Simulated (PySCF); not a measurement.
C₅H₁₀Se.
SMILES: `C=C[C@H]([SeH])CC`

Torsions of this conformer, `[CH2:1]=[CH:2][C@H:3]([SeH:4])[CH2:5][CH3:6]`: C1–C2–C3–Se4 -108°, C2–C3–C5–C6 -64°, H–Se4–C3–C2 -164°.

The closed-shell ground state was solved at several levels (PySCF, density fitting, gas phase). Geometry: PBE0-D3(BJ)/def2-SVP, one conformer, isolated molecule. Relativistic effects, spin–orbit coupling among them, are left out although an element past zinc is present.

| level | basis functions | total energy (Eh) | HOMO (eV) | LUMO (eV) | gap (eV) | dipole (D) |
| --- | --- | --- | --- | --- | --- | --- |
| B3LYP/pcSseg-1 | 176 | -2597.8494 | -6.17 | -0.46 | 5.71 | 1.53 |
| B3LYP/pcJ-1 (pcSseg-1 on Se) | 276 | -2597.8853 | -6.16 | -0.45 | 5.71 | 1.53 |
| B3LYP/def2-SVPD | 221 | -2597.6978 | -6.28 | -0.67 | 5.61 | 1.64 |

Task: Estimate the row for PBE0/pcSseg-1, a basis of 176 functions; the other rows only guide the guess.

Result: Total energy -2597.2698 Eh, HOMO -6.44 eV, LUMO -0.25 eV, gap 6.19 eV, dipole 1.64 D.

Task: Over all these levels, which gives the widest orbital gap and which the narrowest?

Result: PBE0/pcSseg-1 (global hybrid, 25 % exact exchange) has the widest, 6.19 eV, and B3LYP/def2-SVPD (global hybrid, 20 % exact exchange) the narrowest, 5.61 eV. Functional and basis both differ between the two, so the spread mixes both effects.

Task: How much does the basis alone move the frontier levels among the 3 B3LYP rows?

Result: The HOMO by 0.12 eV and the LUMO by 0.22 eV. By rising basis size (HOMO, LUMO in eV): pcSseg-1 -6.17, -0.46; def2-SVPD -6.28, -0.67; pcJ-1 (pcSseg-1 on Se) -6.16, -0.45.

Task: How far do the dipole and the HOMO energy spread over the levels?

Result: The dipole runs from 1.53 to 1.64 D (mean 1.58 D) and the HOMO from -6.44 to -6.16 eV.

Run times: 4 timed runs behind this (inputs of 16 atoms) took 21 s to 2 min of wall time each, on one thread (processor not recorded). For example: B3LYP/pcSseg-1 NMR shielding, 21 s; PBE0/pcSseg-1 NMR shielding, 23 s; TDDFT B3LYP/def2-SVPD, 2 min. Each time covers all that its run computed.
